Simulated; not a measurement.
Cs+, configuration [Kr] 4d10 5s1 5p6 4f1 (not the ground configuration).

All-electron calculation, non-relativistic Kohn-Sham, PW91, spin-polarised, spherical densities, point nucleus; open shells are filled with parallel spins first (spin-orbit coupling, left out, can overturn this in heavy ions); relativity is left out, which matters for an element this heavy. Program: a radial shooting solver on a logarithmic mesh with Libxc functionals.

Energy parts (eV):
total: -205604.50
kinetic: 205531.37
electron-nucleus: -486938.90
Hartree: 80891.09
exchange-correlation: -5088.06

Orbitals (lengths in bohr, moments of r in powers of bohr; <r^-3> diverges for s and p1/2):
| orbital | occ. | eigenvalue (eV) | <r^2> | <r^-3> |
|---|---|---|---|---|
| 1s up | 1 | -34244.93 | 0.001021 | - |
| 1s down | 1 | -34244.87 | 0.001021 | - |
| 2s up | 1 | -5237.342 | 0.01653 | - |
| 2s down | 1 | -5237.303 | 0.01653 | - |
| 2p up | 3 | -4936.203 | 0.01238 | 5512 |
| 2p down | 3 | -4936.161 | 0.01238 | 5512 |
| 3s up | 1 | -1093.788 | 0.1119 | - |
| 3s down | 1 | -1093.664 | 0.1119 | - |
| 3p up | 3 | -965.6265 | 0.1065 | 1051 |
| 3p down | 3 | -965.5066 | 0.1065 | 1051 |
| 3d up | 5 | -727.0532 | 0.08850 | 172.8 |
| 3d down | 5 | -726.9539 | 0.08849 | 172.8 |
| 4s up | 1 | -211.6659 | 0.5930 | - |
| 4s down | 1 | -211.3236 | 0.5924 | - |
| 4p up | 3 | -165.5413 | 0.6444 | 214.1 |
| 4p down | 3 | -165.1802 | 0.6434 | 214.3 |
| 4d up | 5 | -85.8276 | 0.8073 | 27.96 |
| 4d down | 5 | -85.3919 | 0.8036 | 28.05 |
| 5s up | 1 | -33.3286 | 3.606 | - |
| 5s down | 0 | -32.2311 | 3.637 | - |
| 5p up | 3 | -21.8847 | 4.728 | 27.45 |
| 5p down | 3 | -20.8767 | 4.816 | 26.92 |
| 5d up | 0 | -6.8683 | 12.20 | 1.665 |
| 6s up | 0 | -6.8639 | 25.03 | - |
| 5d down | 0 | -6.2440 | 12.43 | 1.535 |
| 6p up | 0 | -4.7829 | 38.71 | 2.954 |
| 4f up | 1 | -2.2652 | 27.74 | 0.9166 |
| 5f up | 0 | -1.4761 | 157.7 | 0.3469 |

The highest occupied level is 4f up at -2.265 eV. The configuration is held as typed, so some empty levels lie below it. The density falls to 0.001 e/bohr^3 at r = 4.18 bohr. Summed over all electrons, <r^2> = 74.94 bohr^2, which gives a Langevin (diamagnetic) susceptibility term of -59.4 x 10^-6 cm^3/mol. The spin density at the nucleus is 38.00 e/bohr^3 (1s 0.12, 2s 0.04, 3s -0.10, 4s -0.09, 5s 38.03). The electron density at the nucleus is 1.176e+05 e/bohr^3.

Run time: the run behind this took 0.31 s of wall time on one thread (processor not recorded).
